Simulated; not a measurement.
Calculated with an electronic-structure code (gas phase, PBE0-D4/def2-TZVP geometries, no zero-point term in ΔE). CBS: MP2 limit from def2 TZ/QZ plus the TZ coupled-cluster correction, frozen cores. Functionals use def2-TZVPP. B3LYP here is the variant with VWN-RPA as its local correlation; programs differ in this. def2 core potentials past Kr. For In outer-core shells are correlated without core-valence functions, which leaves a few kJ/mol of doubt a bond. One conformer a species, not always the lowest.

Consider the redistribution: `[NH2][In]([OH])[BH]S` + `O=C(O)O[SiH3]` → `[SiH3]OBS` + `[NH2][In]([OH])[C](=O)O`.

| level | ΔE (kcal/mol) | difference from CCSD(T)/CBS |
| --- | --- | --- |
| PBE0-D4 | -21.2 | 2.3 |
| B3LYP-D4 | -25.2 | -1.7 |
| r2SCANh-D4 | -21.8 | 1.7 |
| CAM-B3LYP-D4 | -24.5 | -1.0 |
| ωB97X-V | -22.3 | 1.2 |
| ωB97M-V | -23.1 | 0.4 |
| HF/def2-SVP | -19.8 | 3.7 |
| HF/def2-TZVPP | -22.6 | 0.9 |
| MP2/def2-TZVPP | -23.6 | -0.1 |
| SCS-MP2/def2-QZVPP | -24.4 | -0.9 |
| CCSD(T)/CBS | -23.5 | 0 |

Largest T1 diagnostic among the species: 0.017.

From PBE to PBE0 (25 % exact exchange), in def2-TZVPP and without D4, ΔE moves by +1.5 kcal/mol. At CCSD(T), def2-SVP lies +1.9 kcal/mol from the extrapolated value and def2-TZVPP +0.4 kcal/mol. Leaving LDA and LC-ωPBE aside and taking each functional with its dispersion term where it has one, the values, not all of them listed here, spread over 5.7 kcal/mol, from BLYP-D4 to r2SCAN0-D4. LDA lies +2.2 kcal/mol from PBE without D4.

CCSD(T)/CBS has its own doubt, a few kJ/mol and more with outer-core shells, so smaller differences from it don't rank the levels.

Wall-clock times of runs on species here (9 to 10 atoms): BLYP-D4/def2-TZVPP single point (4 runs), 2.2 to 4.2 s each on 2 to 4 threads; PBE0-D4/def2-TZVP vibrational analysis (4 runs), 1.7 to 2.8 min each on 2 to 4 threads, plus one NVIDIA H100 GPU for one of the runs. They ran on AMD EPYC 7R13 or Arm Neoverse V1 (where recorded). Some hosts and some GPUs were shared, so the times are rough. The program was a development build.
